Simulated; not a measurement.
The thallium ion Tl4+, 77 electrons, occupied as [Xe] 4f14 5d8 6d1 (not the ground configuration).

All-electron calculation, Dirac Kohn-Sham, PBE, spin-unpolarised, spherical densities, point nucleus; open shells are shared between the two j in proportion to 2j + 1. Program: a radial shooting solver on a logarithmic mesh with Libxc functionals.

Energy parts (eV):
part                       energy
total                  -551940.25
kinetic                 639871.11
electron-nucleus      -1390828.31
Hartree                 209357.63
exchange-correlation    -10340.68

Orbitals (lengths in bohr, moments of r in powers of bohr):
[
 {"orbital": "1s1/2", "occ.": "2", "eigenvalue (eV)": "-85546.49", "<1/r>": "99.55", "<r^4>": "3.753e-07"},
 {"orbital": "2s1/2", "occ.": "2", "eigenvalue (eV)": "-15263.96", "<1/r>": "24.56", "<r^4>": "0.00005410"},
 {"orbital": "2p1/2", "occ.": "2", "eigenvalue (eV)": "-14651.56", "<1/r>": "24.49", "<r^4>": "0.00003200"},
 {"orbital": "2p3/2", "occ.": "4", "eigenvalue (eV)": "-12585.53", "<1/r>": "19.69", "<r^4>": "0.00005093"},
 {"orbital": "3s1/2", "occ.": "2", "eigenvalue (eV)": "-3685.199", "<1/r>": "9.006", "<r^4>": "0.001958"},
 {"orbital": "3p1/2", "occ.": "2", "eigenvalue (eV)": "-3409.659", "<1/r>": "8.913", "<r^4>": "0.001701"},
 {"orbital": "3p3/2", "occ.": "4", "eigenvalue (eV)": "-2950.314", "<1/r>": "7.658", "<r^4>": "0.002394"},
 {"orbital": "3d3/2", "occ.": "4", "eigenvalue (eV)": "-2496.874", "<1/r>": "7.558", "<r^4>": "0.001576"},
 {"orbital": "3d5/2", "occ.": "6", "eigenvalue (eV)": "-2398.801", "<1/r>": "7.276", "<r^4>": "0.001745"},
 {"orbital": "4s1/2", "occ.": "2", "eigenvalue (eV)": "-865.4999", "<1/r>": "3.820", "<r^4>": "0.04325"},
 {"orbital": "4p1/2", "occ.": "2", "eigenvalue (eV)": "-746.8699", "<1/r>": "3.708", "<r^4>": "0.04583"},
 {"orbital": "4p3/2", "occ.": "4", "eigenvalue (eV)": "-635.1723", "<1/r>": "3.274", "<r^4>": "0.06366"},
 {"orbital": "4d3/2", "occ.": "4", "eigenvalue (eV)": "-441.9059", "<1/r>": "3.075", "<r^4>": "0.07431"},
 {"orbital": "4d5/2", "occ.": "6", "eigenvalue (eV)": "-421.0665", "<1/r>": "2.977", "<r^4>": "0.08198"},
 {"orbital": "5s1/2", "occ.": "2", "eigenvalue (eV)": "-185.0597", "<1/r>": "1.580", "<r^4>": "1.043"},
 {"orbital": "4f5/2", "occ.": "6", "eigenvalue (eV)": "-171.5698", "<1/r>": "2.627", "<r^4>": "0.1317"},
 {"orbital": "4f7/2", "occ.": "8", "eigenvalue (eV)": "-166.9621", "<1/r>": "2.589", "<r^4>": "0.1393"},
 {"orbital": "5p1/2", "occ.": "2", "eigenvalue (eV)": "-144.9598", "<1/r>": "1.460", "<r^4>": "1.406"},
 {"orbital": "5p3/2", "occ.": "4", "eigenvalue (eV)": "-124.2056", "<1/r>": "1.306", "<r^4>": "2.009"},
 {"orbital": "5d3/2", "occ.": "3.2", "eigenvalue (eV)": "-68.0449", "<1/r>": "1.047", "<r^4>": "5.016"},
 {"orbital": "5d5/2", "occ.": "4.8", "eigenvalue (eV)": "-65.4397", "<1/r>": "1.014", "<r^4>": "5.608"},
 {"orbital": "6d3/2", "occ.": "0.4", "eigenvalue (eV)": "-24.6566", "<1/r>": "0.3954", "<r^4>": "191.1"},
 {"orbital": "6d5/2", "occ.": "0.6", "eigenvalue (eV)": "-24.2485", "<1/r>": "0.3888", "<r^4>": "204.2"}
]

The highest occupied level is 6d5/2 at -24.248 eV. Summed over all electrons, <r^2> = 42.99 bohr^2, which gives a Langevin (diamagnetic) susceptibility term of -34.1 x 10^-6 cm^3/mol. The density falls to 0.001 e/bohr^3 at r = 4.20 bohr.

The calculation behind this took 0.19 s of wall time on one thread (processor not recorded).
